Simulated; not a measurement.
Bk VII, 91 electrons, occupied as [Rn] 5f4 6d1 (not the ground configuration). Method: scalar-relativistic Kohn-Sham, LDA (Slater exchange, Perdew-Wang correlation), spin-polarised, spherical densities, finite nucleus; open shells are filled with parallel spins first (spin-orbit coupling, left out, can overturn this in heavy ions); Fermi nuclear charge, rms radius 5.82 fm (estimated from 0.836 A^(1/3) + 0.57 fm); computed with a radial shooting solver on a logarithmic mesh with Libxc functionals.

Radial electron density D(r) = 4 pi r^2 rho(r):

r (bohr),D(r) (e/bohr),spin D(r)
0.001257,38.43,-0.000110
0.001463,45.77,-0.000130
0.00169,53.68,-0.000151
0.001967,63.02,-0.000175
0.00229,73.30,-0.000201
0.002645,83.76,-0.000226
0.003079,95.28,-0.000252
0.003556,106.3,-0.000276
0.00414,117.4,-0.000298
0.004781,126.9,-0.000317
0.005566,135.0,-0.000334
0.006428,140.2,-0.000349
0.007483,142.6,-0.000369
0.008711,141.5,-0.000400
0.01006,137.8,-0.000452
0.01171,132.1,-0.000540
0.01353,127.0,-0.000661
0.01575,124.4,-0.000810
0.01819,127.0,-0.000914
0.02117,136.4,-0.000841
0.02445,151.4,-0.000351
0.02846,170.2,0.00104
0.03314,186.5,0.00397
0.03827,193.7,0.00891
0.04455,189.3,0.0174
0.05145,175.9,0.0299
0.0599,160.2,0.0499
0.06917,153.7,0.0794
0.08053,161.3,0.130
0.093,177.3,0.210
0.1083,188.3,0.347
0.126,179.5,0.559
0.1456,154.0,0.827
0.1695,126.8,1.14
0.1957,118.5,1.36
0.2278,128.9,1.39
0.2631,138.8,1.12
0.3063,129.5,0.581
0.3538,101.9,0.103
0.4118,70.53,0.0338
0.4794,52.63,0.712
0.5537,47.68,1.98
0.6446,44.75,3.50
0.7444,38.03,4.53
0.8667,28.53,4.83
1.001,21.15,4.42
1.165,16.22,3.58
1.346,12.76,2.72
1.567,9.045,1.91
1.824,5.403,1.26
2.106,2.736,0.772
2.452,1.070,0.397
2.832,0.3541,0.173
3.297,0.08682,0.0552
3.807,0.01791,0.0138
4.432,0.002492,0.00219
5.119,0.0002693,0.000254

D(r) has 4 maxima, at r = 0.00773, 0.0392, 0.110, 0.267 bohr, and minima at 0.0159, 0.0692, 0.193 bohr, inside which lie 1.82, 10.77, 30.16 electrons.

Timing: the run behind this needed 0.29 s of wall time on one thread (processor not recorded).
